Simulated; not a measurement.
Reactions of CH$_{8}$O$_{4}$Si$_{2}$ (`CO[SiH](O)[SiH](O)O`).

Calculated with an electronic-structure code (gas phase, PBE0-D4/def2-TZVP geometries, no zero-point term in ΔE). CCSD(T)/CBS is the MP2 limit (def2-TZVPP, def2-QZVPP) plus CCSD(T) − MP2 in def2-TZVPP, frozen cores. This one scheme is used for every species. Double bonds are as drawn, so ΔE can hold a change between cis and trans. def2 core potentials past Kr. For Br, In outer-core shells are correlated without core-valence functions, which leaves a few kJ/mol of doubt a bond. Scalar relativity is left out up to krypton. One conformer a species, not always the lowest. Close contacts that the SMILES don't draw, and that count in the energies: In···Cl 2.94 Å in `ClC[CH2][InH2]`; In···O 2.48 Å in `OC[CH2][InH2]`.

Problem. Order these by ΔE at CCSD(T)/CBS, lowest first. (Estimate.)
A. `CO[SiH](O)[SiH](O)O` + HBr → `CO[SiH](O)Br` + `O[SiH2]O`
B. `CO[SiH](O)[SiH](O)O` + NH₃ → `CO[SiH](N)O` + `O[SiH2]O`
C. `CO[SiH](O)[SiH](O)O` + BH₃ → `B[SiH](O)OC` + `O[SiH2]O`
D. `CO[SiH](O)[SiH](O)O` + `[AlH2][SH]` → `CO[SiH](O)S` + `O[SiH](O)[AlH2]`
E. `CO[SiH](O)[SiH](O)O` + `[SiH3]/C=C\[SiH2]Cl` → `O[SiH](O)/C=C\[SiH2]Cl` + `CO[SiH](O)[SiH3]`
F. `CO[SiH](O)[SiH](O)O` + `ClC[CH2][InH2]` → `CO[Si@@H](O)[Si@@H](O)Cl` + `OC[CH2][InH2]`
G. `CO[SiH](O)[SiH](O)O` + `C=C[SiH](C)O` → `C=C[SiH](O)[SiH](O)O` + `CO[SiH](C)O`

Solution. A (-1.46 eV), B (-1.03 eV), E (-0.40 eV), G (-0.16 eV), C (-0.05 eV), F (+0.12 eV), D (+0.54 eV).

Largest T1 diagnostic: 0.013, for `O[SiH](O)[AlH2]`.

Wall times of runs on species here (2 to 15 atoms): PBE0-D4/def2-TZVPP single point (20 runs), 0.45 to 13 s each on 2 to 4 threads, plus one NVIDIA H100 GPU for 5 of the runs; PBE0-D4/def2-TZVP vibrational analysis (11 runs), 3.5 s to 5.1 min each on 2 to 4 threads. They ran on various AMD EPYC, Arm Neoverse and Intel Xeon processors (where recorded). Some hosts and some GPUs were shared, so the times are rough. The program was a development build.
